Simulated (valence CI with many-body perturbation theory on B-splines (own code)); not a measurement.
## E1 line list for Lr90+

Calculated by configuration interaction combined with many-body perturbation theory (CI+MBPT): three valence electrons over a frozen Dirac-Fock core [Ne], radial functions for each j: 11 s, 11 p, 9 d, 7 f, 5 g, 2 h, 1 i, with the one-electron correlation potential Σ1, the two-electron term Σ2, the three-electron term Σ3, Breit, model QED; selected CI, second order for the rest (own B-spline code, finite nucleus).

The last digits are not significant, and no measured levels were compared; by estimate large intervals hold to a few tenths of a per cent, small ones and those within an open d or f shell to about a per cent.

Lines 51 to 100 of 277 in falling wavelength, among levels below 5319.5 eV, chosen from the strongest by gf and those to the six lowest levels. Wavelengths and rates use the calculated energies. Electric multipoles are in the length gauge, E1 and E2 with the static RPA response of the core. Weak lines are less certain than strong ones. Lines between different terms over intervals too small for the method are left out, as are lines whose strength nearly cancels. The highest levels of a list are the least certain.

Levels are named by their leading jj configuration (3d3/2^4 stands for four electrons in 3d with j = 3/2), which in mixed levels can hold well under half, so a name can repeat and another be missing. Letters in brackets count levels of one name in rising energy.

```tsv
λ vac (nm)	Upper	Lower	A (s⁻¹)	S (a.u.)
2.971	(3s 3p1/2 3d3/2) J=3/2 [b]	(3s 3p1/2 3p3/2) J=3/2 [a]	4.31e+07	2.23e-06
1.938	(3s 3p1/2 3d5/2) J=5/2 [b]	(3s^2 3d3/2) J=3/2	2.84e+11	6.11e-03
1.889	(3p1/2^2 3d5/2) J=5/2	(3s 3p1/2 3d3/2) J=3/2 [b]	2.56e+11	5.12e-03
1.879	(3s 3p3/2 3d5/2) J=3/2 [a]	(3s 3p3/2^2) J=3/2	5.91e+11	7.74e-03
1.877	(3p1/2 3p3/2 3d5/2) J=9/2	(3s 3p3/2 3d3/2) J=7/2	1.96e+11	6.38e-03
1.861	(3p1/2 3p3/2 3d5/2) J=5/2 [a]	(3s 3p3/2 3d3/2) J=5/2 [b]	1.72e+11	3.28e-03
1.848	(3s 3p3/2 3d5/2) J=3/2 [a]	(3s 3p3/2^2) J=1/2	2.22e+11	2.77e-03
1.841	(3s 3p1/2 3d5/2) J=5/2 [a]	(3s 3p1/2 3p3/2) J=3/2 [b]	1.52e+08	2.81e-06
1.812	(3s 3d3/2 3d5/2) J=3/2 [b]	(3s 3p3/2 3d3/2) J=1/2 [b]	6.23e+11	7.32e-03
1.810	(3p1/2 3p3/2 3d5/2) J=7/2 [b]	(3s 3p3/2 3d3/2) J=7/2	1.13e+11	2.66e-03
1.810	(3s 3d3/2 3d5/2) J=7/2 [b]	(3s 3p3/2 3d3/2) J=5/2 [c]	1.44e+12	3.36e-02
1.808	(3s 3d3/2 3d5/2) J=5/2 [b]	(3s 3p3/2 3d3/2) J=5/2 [c]	5.46e+11	9.55e-03
1.789	(3s 3p1/2 3d5/2) J=3/2	(3s 3p1/2 3p3/2) J=1/2	1.27e+12	1.43e-02
1.784	(3s 3p1/2 3d5/2) J=5/2 [a]	(3s 3p1/2 3p3/2) J=5/2	4.94e+10	8.31e-04
1.778	(3s 3d3/2 3d5/2) J=1/2	(3s 3p3/2 3d3/2) J=1/2 [b]	1.45e+12	8.07e-03
1.777	(3p1/2 3p3/2 3d5/2) J=3/2 [a]	(3p1/2 3p3/2^2) J=3/2	7.12e+11	7.89e-03
1.771	(3s 3d3/2 3d5/2) J=5/2 [a]	(3s 3p3/2 3d3/2) J=5/2 [b]	1.82e+11	2.99e-03
1.766	(3s 3d3/2 3d5/2) J=5/2 [b]	(3s 3p3/2 3d3/2) J=3/2 [b]	8.88e+11	1.45e-02
1.761	(3p1/2 3p3/2 3d5/2) J=5/2 [b]	(3s 3p3/2 3d3/2) J=3/2 [a]	3.08e+11	4.99e-03
1.758	(3p1/2 3p3/2 3d5/2) J=1/2	(3p1/2 3p3/2^2) J=1/2	1.36e+12	7.31e-03
1.758	(3s 3p3/2 3d5/2) J=1/2	(3s 3p3/2^2) J=1/2	1.85e+12	9.90e-03
1.746	(3s 3p3/2 3d5/2) J=5/2 [a]	(3s 3p3/2^2) J=5/2	1.29e+12	2.03e-02
1.741	(3s 3d3/2 3d5/2) J=7/2 [a]	(3s 3p3/2 3d3/2) J=5/2 [b]	1.90e+12	3.97e-02
1.740	(3s 3p3/2 3d5/2) J=3/2 [b]	(3s 3p3/2^2) J=3/2	2.87e+11	2.98e-03
1.736	(3s 3p1/2 3d5/2) J=5/2 [b]	(3s 3p1/2 3p3/2) J=3/2 [b]	9.59e+11	1.49e-02
1.735	(3p1/2 3p3/2 3d5/2) J=3/2 [b]	(3p1/2 3p3/2^2) J=1/2	8.61e+11	8.88e-03
1.735	(3s 3d3/2 3d5/2) J=3/2 [b]	(3s 3p3/2 3d3/2) J=3/2 [b]	7.68e+11	7.92e-03
1.734	(3s 3p3/2 3d5/2) J=5/2 [b]	(3s 3p3/2^2) J=3/2	2.80e+12	4.33e-02
1.733	(3s 3d3/2 3d5/2) J=5/2 [a]	(3s 3p3/2 3d3/2) J=3/2 [a]	1.43e+12	2.21e-02
1.732	(3s 3d3/2 3d5/2) J=3/2 [a]	(3p1/2 3p3/2^2) J=1/2	4.09e+11	4.20e-03
1.728	(3p1/2 3p3/2 3d5/2) J=5/2 [a]	(3s 3p3/2 3d3/2) J=5/2 [a]	8.50e+11	1.30e-02
1.726	(3s 3p1/2 3d5/2) J=3/2	(3s 3p1/2 3p3/2) J=3/2 [b]	3.04e+11	3.09e-03
1.725	(3s^2 3d5/2) J=5/2	(3s^2 3p3/2) J=3/2	1.79e+12	2.73e-02
1.723	(3s 3p1/2 3d5/2) J=7/2	(3s 3p1/2 3p3/2) J=5/2	1.47e+12	2.97e-02
1.720	(3s 3p3/2 3d5/2) J=7/2 [a]	(3s 3p3/2^2) J=5/2	2.04e+12	4.09e-02
1.718	(3p1/2^2 3d5/2) J=5/2	(3p1/2^2 3p3/2) J=3/2	9.99e+11	1.50e-02
1.716	(3p1/2 3p3/2 3d5/2) J=5/2 [b]	(3p1/2 3p3/2^2) J=3/2	2.08e+12	3.11e-02
1.714	(3s 3p3/2 3d5/2) J=3/2 [b]	(3s 3p3/2^2) J=1/2	1.40e+12	1.40e-02
1.712	(3s 3p1/2 3d5/2) J=5/2 [a]	(3s 3p1/2 3p3/2) J=3/2 [a]	1.66e+12	2.46e-02
1.707	(3s 3d3/2 3d5/2) J=3/2 [a]	(3s 3p3/2 3d3/2) J=3/2 [a]	2.95e+11	2.90e-03
1.703	(3p1/2 3p3/2 3d5/2) J=7/2 [b]	(3s 3p3/2 3d3/2) J=5/2 [a]	1.82e+12	3.55e-02
1.701	(3p1/2 3p3/2 3d5/2) J=3/2 [b]	(3s 3p3/2 3d3/2) J=1/2 [a]	3.36e+11	3.27e-03
1.700	(3s 3p3/2 3d5/2) J=3/2 [a]	(3s 3p3/2^2) J=5/2	3.09e+11	2.99e-03
1.698	(3s 3d3/2 3d5/2) J=3/2 [a]	(3s 3p3/2 3d3/2) J=1/2 [a]	9.50e+11	9.18e-03
1.685	(3s 3p1/2 3d5/2) J=5/2 [b]	(3s 3p1/2 3p3/2) J=5/2	3.24e+11	4.60e-03
1.676	(3s 3p1/2 3d5/2) J=3/2	(3s 3p1/2 3p3/2) J=5/2	4.15e+10	3.86e-04
1.675	(3s 3d3/2 3d5/2) J=9/2	(3s 3p3/2 3d3/2) J=7/2	1.61e+12	3.74e-02
1.668	(3s 3d3/2 3d5/2) J=5/2 [b]	(3s 3p3/2 3d3/2) J=5/2 [b]	2.37e+11	3.26e-03
1.651	(3s 3d3/2 3d5/2) J=7/2 [b]	(3s 3p3/2 3d3/2) J=7/2	2.83e+11	5.02e-03
1.646	(3s 3p3/2 3d5/2) J=7/2 [b]	(3s 3p3/2^2) J=5/2	8.59e+11	1.51e-02
```

Time and hardware: the run behind this took 1.7 min of wall time on one thread of Arm Neoverse V1. The host was shared with other jobs, which can slow a run.
